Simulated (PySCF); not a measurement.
## Two-component Hartree-Fock for Sg⁶⁰⁺ (seaborgium, charge +60)

Start: [Kr] 4d10. Calculated with PySCF 2.14 in an even-tempered Gaussian basis (16 s from 11 bohr⁻², ratio 2.8; 14 p from 14 bohr⁻², ratio 2.8; 9 d from 14 bohr⁻², ratio 2.8; 3 f from 59 bohr⁻², ratio 3): generalised Hartree-Fock with the X2C-1e Hamiltonian and a Gaussian nucleus; one run each with spin-orbit coupling (SO) switched off, then screened by Boettger's factors.

```csv
spinor shell,electrons,"ε, spin-free (eV)","ε, screened SO (eV)",weight of nominal j (screened SO),"rms radius, screened SO (bohr)"
1s1/2,2,-169275.4,-169070.3,1.000,0.0120
2s1/2,2,-36390.2,-36324.9,1.000,0.0492
2p1/2,2,-29233.3,-35300.4,1.000,0.0405
2p3/2,4,-29233.3,-27353.2,1.000,0.0521
3s1/2,2,-12070.2,-12049.0,1.000,0.126
3p1/2,2,-10107.0,-11582.1,1.000,0.118
3p3/2,4,-10107.0,-9628.1,1.000,0.140
3d3/2,4,-8734.0,-8943.9,1.000,0.120
3d5/2,6,-8734.0,-8584.0,1.000,0.126
4s1/2,2,-5385.7,-5378.5,1.000,0.261
4p1/2,2,-4683.4,-5169.1,1.000,0.257
4p3/2,4,-4683.4,-4523.2,1.000,0.296
4d3/2,4,-4145.7,-4215.0,1.000,0.278
4d5/2,6,-4145.7,-4095.9,1.000,0.288
```

```json
{"quantity": "E (hartree)", "spin-free": "-37676.82304", "screened SO": "-37915.70593"}
{"quantity": "M_J", "spin-free": "0", "screened SO": "0"}
{"quantity": "⟨J²⟩", "spin-free": "0.000", "screened SO": "0.000"}
{"quantity": "⟨L²⟩", "spin-free": "0.000", "screened SO": "0.478"}
{"quantity": "⟨S²⟩", "spin-free": "0.000", "screened SO": "0.478"}
```

Breit and QED terms are absent; they matter most for the inner s and p1/2 levels.

Densities and radii are taken from the X2C orbitals without a picture-change correction, which distorts them close to the nucleus.

Without spin-orbit coupling the j labels of p, d and f shells carry no meaning; the spin-free column gives the mean over the occupied spinors of each nl shell.
